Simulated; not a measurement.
**Abstraction of F: C2H2F2Si + CHF2 → C2H2FSi + CHF3**

Gas-phase species: C2H2F2Si `C#C[SiH](F)F`, singlet; CHF2 (difluoromethyl radical) `F[CH]F`, doublet; C2H2FSi `C#C[SiH]F`, doublet; CHF3 (trifluoromethane) `FC(F)F`, singlet. A radical takes F: the energy is the difference in strength between the Si–F bond broken and the C–F bond made.

Shapes, held fixed at every level: PBE0-D4/def2-TZVP. Programs: an electronic-structure code. The zero-point and thermal change to 298 K, harmonic and unscaled (PBE0-D4/def2-TZVP), is +2.8 kJ/mol.

(1) Estimate ΔH(298 K) of this reaction.

## Answers

(1) The highest level, CCSD(T)/CBS estimate, gives ΔH(298 K) = +142.9 kJ/mol; the levels span +104.6 to +142.9. The column of differences is taken from that level and isn't an error. No measured value is set beside it here. Spin contamination: C2H2FSi (⟨S²⟩ up to 0.82). Open shells run unrestricted. The CBS estimate extrapolates MP2 from def2-TZVPP and def2-QZVPP and adds CCSD(T) − MP2 in the triple-zeta set, cores frozen. CCSD(T)/CBS estimate lies outside the range of the other correlated levels here, so it shouldn't be taken on trust.

| level | kind | ΔH(298 K) (kJ/mol) | less CCSD(T)/CBS estimate |
| --- | --- | --- | --- |
| MP2/def2-SVP | perturbation theory | +119.6 | -23.3 |
| HF/def2-SVP | Hartree–Fock | +121.1 | -21.8 |
| PBE-D4/def2-TZVPP | GGA | +114.6 | -28.3 |
| wB97X-V/def2-TZVPP | range-separated hybrid | +134.9 | -8.0 |
| CCSD(T)/def2-SVP | coupled cluster or CI | +104.6 | -38.3 |
| CCSD/def2-SVP | coupled cluster or CI | +107.6 | -35.3 |
| CCSD(T)/CBS estimate | coupled cluster or CI | +142.9 | 0.0 |

Timing: 24 timed runs behind this (inputs of 4 to 7 atoms) needed 0.5 s to 3.1 min of wall time each (median 10 s), on 2 to 4 threads of Arm Neoverse V2 (where recorded). Of these: CCSD(T)/def2-SVP single point (4 runs), 0.5 to 8.5 s each; PBE0-D4/def2-TZVP vibrational analysis (4 runs), 11 s to 2.3 min each. The times give a sense of scale, and aren't a controlled comparison. Some hosts were shared, and the program was a development build.
